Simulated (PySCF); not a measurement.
FMg, charge +1, singlet, geometry from GFN2-xTB (such geometries of metal compounds can be far from the true shape), atoms displaced at random by about 0.03 Å a coordinate.

Here is a job for PySCF.
```python
from pyscf import gto, scf, dft

mol = gto.M(
    atom='''
Mg    0.013676    0.043112   -0.752706
F    -0.040485    0.039167    1.012040
''',
    basis='def2-tzvp',
    charge=1,
    spin=0,
    verbose=4,
)

mf = dft.RKS(mol)
mf.xc = 'r2scan'
mf.kernel()
g = mf.nuc_grad_method()
grad = g.kernel()
```

Question: What does this run give for the nuclear repulsion energy, Mulliken (on the basis functions themselves) charges in atom order, total energy, HOMO-LUMO gap, HOMO energy?

Answer: 
```yaml
nuclear_repulsion_energy: 32.3696 Eh
Mulliken (on the basis functions themselves) charges in atom order: Mg1 1.48, F2 -0.48
total_energy: -299.6432 Eh
HOMO-LUMO gap: 4.06 eV
HOMO energy: -13.82 eV
```
